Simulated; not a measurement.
## Nudged elastic band run: CH5NSeZn

input.yaml

```yaml
crystal:
  periodic: [false, false, false]
  atoms:
    - { symbol: "N", position_ang: [0.517626, 1.093459, -0.9159] }
    - { symbol: C, position_ang: [0.158123, -0.203264, -0.516033] }
    - { symbol: Zn, position_ang: [0.890078, -1.149376, 1.033653] }
    - { symbol: Se, position_ang: [-1.823563, -0.509561, 0.042241] }
    - { symbol: H, position_ang: [-0.055598, 1.47478, -1.66689] }
    - { symbol: H, position_ang: [0.550997, 1.768709, -0.159437] }
    - { symbol: H, position_ang: [0.181415, -0.890339, -1.379259] }
    - { symbol: H, position_ang: [1.409589, -1.9183, 2.264861] }
    - { symbol: H, position_ang: [-1.740165, 0.287591, 1.279665] }
basis:
  gaussian: { orbitals: def2-SVP }
hamiltonian:
  xc: pbe0
neb:
  order_check: false
  images: 5
  f_tol: 0.03
  max_iterations: 60
  initial_path: idpp
  final_atoms:
    - { symbol: "N", position_ang: [0.66499028, 1.15562076, -1.02223854] }
    - { symbol: C, position_ang: [0.47337629, -0.11205163, -0.75828382] }
    - { symbol: Zn, position_ang: [0.41046041, -1.09154984, 1.03316907] }
    - { symbol: Se, position_ang: [-1.9949015, -0.98042096, 0.54349489] }
    - { symbol: H, position_ang: [0.33059955, 1.61341498, -1.8681105] }
    - { symbol: H, position_ang: [1.08612347, 1.77451908, -0.33564304] }
    - { symbol: H, position_ang: [0.01208675, -0.62965335, -1.61628717] }
    - { symbol: H, position_ang: [1.32217888, -1.54350958, 2.21330347] }
    - { symbol: H, position_ang: [-2.21641214, -0.23267046, 1.79349664] }
```

Run as:

```bash
$ dft run input.yaml --threads 2 --pin off --max-ram 3072MiB --backend cpu --events-out ev --progress --plain --runs-dir out
```

Output, in part (warnings, iteration lines, the closing report on the highest movable image, with atoms numbered from 0):

```
NEB end point (image 0): max|allowed force component| = 1.179e-2 eV/Å (the criterion of neb.relax_end_points is 1.000e-2)
NEB end point (image 6): max|allowed force component| = 1.384e-2 eV/Å (the criterion of neb.relax_end_points is 1.000e-2)
NEB iter   1: max|band force component| = 4.539e-1 eV/Å  barrier→ = 0.0861 eV  barrier← = 0.1271 eV  CI = image 3  Δτ_max = 0.2000 Å  (191 SCF iters)
NEB iter   2: max|band force component| = 5.719e-1 eV/Å  barrier→ = 0.0746 eV  barrier← = 0.1155 eV  CI = image 2  Δτ_max = 0.0999 Å  (155 SCF iters)
NEB iter   3: max|band force component| = 4.505e-1 eV/Å  barrier→ = 0.0404 eV  barrier← = 0.0813 eV  CI = image 3  Δτ_max = 0.1000 Å  (155 SCF iters)
NEB iter   4: max|band force component| = 2.856e-1 eV/Å  barrier→ = 0.0329 eV  barrier← = 0.0739 eV  CI = image 3  Δτ_max = 0.1003 Å  (154 SCF iters)
NEB iter   5: max|band force component| = 2.929e-1 eV/Å  barrier→ = 0.0272 eV  barrier← = 0.0681 eV  CI = image 2  Δτ_max = 0.1347 Å  (151 SCF iters)
NEB iter   6: max|band force component| = 2.756e-1 eV/Å  barrier→ = 0.0266 eV  barrier← = 0.0675 eV  CI = image 2  Δτ_max = 0.1078 Å  (150 SCF iters)
NEB iter   7: max|band force component| = 2.294e-1 eV/Å  barrier→ = 0.0264 eV  barrier← = 0.0674 eV  CI = image 2  Δτ_max = 0.1160 Å  (144 SCF iters)
NEB iter   8: max|band force component| = 1.293e-1 eV/Å  barrier→ = 0.0264 eV  barrier← = 0.0674 eV  CI = image 2  Δτ_max = 0.0236 Å  (127 SCF iters)
NEB iter   9: max|band force component| = 1.040e-1 eV/Å  barrier→ = 0.0264 eV  barrier← = 0.0674 eV  CI = image 2  Δτ_max = 0.0091 Å  (132 SCF iters)
NEB iter  10: max|band force component| = 4.389e-2 eV/Å  barrier→ = 0.0264 eV  barrier← = 0.0674 eV  CI = image 2  Δτ_max = 0.0124 Å  (117 SCF iters)
NEB iter  11: max|band force component| = 1.951e-2 eV/Å  barrier→ = 0.0264 eV  barrier← = 0.0674 eV  CI = image 2  Δτ_max = 0.0000 Å  (257 SCF iters)
Total energy: -116342.68806687 eV, -4275.5149265512 hartree
Atom 0 at     0.515400     1.120034    -0.915659 Å, force    -0.000070     0.001412     0.000202 eV/Å
Atom 1 at     0.320542    -0.181018    -0.581649 Å, force    -0.000280    -0.001222    -0.002208 eV/Å
Atom 2 at     0.696840    -1.173178     1.071177 Å, force    -0.000318     0.000495    -0.000468 eV/Å
Atom 3 at    -1.808728    -0.714630     0.200934 Å, force     0.000281    -0.001367    -0.001359 eV/Å
Atom 4 at     0.027841     1.511709    -1.715929 Å, force     0.000165    -0.000926     0.000772 eV/Å
Atom 5 at     0.679529     1.794484    -0.179626 Å, force    -0.000155    -0.000727    -0.000630 eV/Å
Atom 6 at     0.203959    -0.818455    -1.470033 Å, force     0.000293     0.001406     0.000591 eV/Å
Atom 7 at     1.227260    -1.901590     2.320420 Å, force     0.000280    -0.000663     0.001306 eV/Å
Atom 8 at    -1.774141     0.316342     1.253266 Å, force    -0.000196     0.001593     0.001795 eV/Å
Dipole moment:     0.256956     0.553528    -0.300302 e Å
```

It converged. A vibrational analysis at the climbing image gives one clearly imaginary mode, 105i cm⁻¹: a first-order saddle point. The orbitals stay closed-shell, which can raise the energy where a bond breaks towards radicals; this wasn't checked here.

Final band (atoms are numbered from 1 in the order of the input):

| image | path coordinate (Å) | energy (kcal/mol) | C2–Se4 (Å) | Zn3–Se4 (Å) | height of N1 over the plane of its neighbours (Å) |
| --- | --- | --- | --- | --- | --- |
| 0 | 0.00 | 0.0 | 2.08 | 2.96 | 0.32 |
| 1 | 0.23 | 0.3 | 2.17 | 2.82 | 0.26 |
| 2 | 0.46 | 0.6 | 2.33 | 2.69 | 0.19 |
| 3 | 0.83 | -0.3 | 2.65 | 2.54 | 0.09 |
| 4 | 1.21 | -0.8 | 2.83 | 2.49 | 0.05 |
| 5 | 1.59 | -0.9 | 2.88 | 2.47 | 0.04 |
| 6 | 1.97 | -0.9 | 2.92 | 2.46 | 0.03 |

Run time: 3 min on 2 threads of Intel(R) Xeon(R) Platinum 8488C (Sapphire Rapids), on a shared host, peak memory 0.33 GiB.
